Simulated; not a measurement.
Compare A (`C=C[SiH2][SnH3]`) with its isomer B (`[SnH3][CH]1C[SiH2]1`).

Isolated molecules relaxed with PBE0-D4/def2-TZVP; ΔE leaves out vibrations. CBS: MP2 limit from def2 TZ/QZ plus the TZ coupled-cluster correction, frozen cores. DFT in def2-TZVPP. B3LYP here is the variant with VWN-RPA as its local correlation; programs differ in this. Elements past krypton have def2 core potentials. For Sn outer-core shells are correlated without core-valence functions, which leaves a few kJ/mol of doubt a bond. One conformer a species, not always the lowest.

Problem. Which is lower in electronic energy at CCSD(T)/CBS, and by how much? (An estimate is asked.)

Solution. The program gave: A, by 16.0 kcal/mol.

Problem. Give E(B) − E(A) in kcal/mol with PBE0-D4, B3LYP-D4, PBE-D4, r2SCAN-D4, ωB97M-V, CCSD(T)/def2-TZVPP, CCSD/def2-TZVPP. (Best estimate.)

Solution. Computed: PBE0-D4 14.9, B3LYP-D4 19.5, PBE-D4 15.6, r2SCAN-D4 15.3, ωB97M-V 15.1, CCSD(T)/def2-TZVPP 15.9, CCSD/def2-TZVPP 16.6. None reverses the order clearly.

Largest T1 diagnostic: 0.013.

In def2-TZVPP, CCSD(T) changes the Hartree–Fock value by −8.1 kcal/mol (the triples alone add −0.7 kcal/mol) and MP2 changes it by −11.7 kcal/mol. From PBE to PBE0 (25 % exact exchange), in def2-TZVPP and without D4, E(B) − E(A) moves by −0.8 kcal/mol.

Wall-clock times of runs on species here (12 atoms): PBE-D4/def2-TZVPP single point (2 runs), 1.9 to 2.9 s each; r2SCAN-D4/def2-TZVPP single point (2 runs), 2.7 to 5.5 s each; wB97M-V/def2-TZVPP single point (2 runs), 7 to 14 s each; CCSD(T)/def2-TZVPP single point (2 runs), 64 s to 3.7 min each. They ran on 4 threads of Arm Neoverse V1 or Intel Xeon 6975P-C. The hosts were shared with other jobs. The program was a development build.
